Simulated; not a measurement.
Ac40+, configuration [Kr] 4d10 4f3 (the NIST ground configuration). Method: scalar-relativistic Kohn-Sham, PBE, spin-polarised, spherical densities, finite nucleus; open shells are filled with parallel spins first (spin-orbit coupling, left out, can overturn this in heavy ions); Fermi nuclear charge, rms radius 5.6697 fm; computed with a radial shooting solver on a logarithmic mesh with Libxc functionals.

Normalised radial functions P(r) = r R(r), r in bohr:

```
   r/bohr * 4p up, o 4p down, + 5s up (the largest magnitude, 2.04, reaches the edge; | marks zero, & curves that meet)
0.0008291                             & +
0.0009424                             & +
 0.001071                             & +
 0.001217                             &  +
 0.001384                             &  +
 0.001572                             &  +
 0.001787                             &  +
 0.002031                             &  +
 0.002309                             |&  +
 0.002624                             |&  +
 0.002982                             |&  +
 0.003389                             |&  +
 0.003852                             |&   +
 0.004343                             |&   +
 0.004936                             | &  +
  0.00561                             | &  +
 0.006377                             | &  +
 0.007247                             |  & +
 0.008237                             |   &
 0.009362                             |   &
  0.01064                             |  + &
  0.01209                             | +   &
  0.01374                             | +    &
  0.01562                             +       &
  0.01775                            +|        &
  0.02018                           + |         &
  0.02293                         +   |          &
  0.02607                        +    |          &
  0.02963                       +     |           &
  0.03367                      +      |           &
  0.03827                      +      |          &
  0.04349                      +      |        &
  0.04943                       +     |      &
  0.05618                         +   |   &
  0.06386                            +&
  0.07258                        &    | +
  0.08249                    &        |     +
  0.09375                &            |       +
   0.1066             &               |         +
   0.1211             &               |         +
   0.1376               &             |       +
   0.1564                   &         |  +
   0.1778                          &+ |
   0.2021                     +       |     &
   0.2297                 +           |             &
    0.259               +             |                    &
   0.2943                 +           |                         &
   0.3345                       +     |                          &
   0.3802                             | +                      &
   0.4321                             |          +        *o
   0.4911                             |              &  +
   0.5582                             |         &           +
   0.6344                             |    &               +
    0.721                             |  &             +
   0.8195                             |&          +
   0.9314                             &      +
    1.059                             &  +
    1.203                             &+
    1.367                             &
    1.554                             &
    1.766                             &
```

4p up: eigenvalue -2397.5 eV, 2 radial nodes at r = 0.0630, 0.185 bohr, <r> = 0.339 bohr, 90 % of the charge inside 0.485 bohr. 4p down: eigenvalue -2391.2 eV, 2 radial nodes at r = 0.0630, 0.185 bohr, <r> = 0.339 bohr, 90 % of the charge inside 0.486 bohr. 5s up (empty): eigenvalue -1450.9 eV, 4 radial nodes at r = 0.0163, 0.0664, 0.170, 0.369 bohr, <r> = 0.577 bohr, 90 % of the charge inside 0.801 bohr.

Run time: the calculation behind this took 0.2 s of wall time on one thread (processor not recorded).
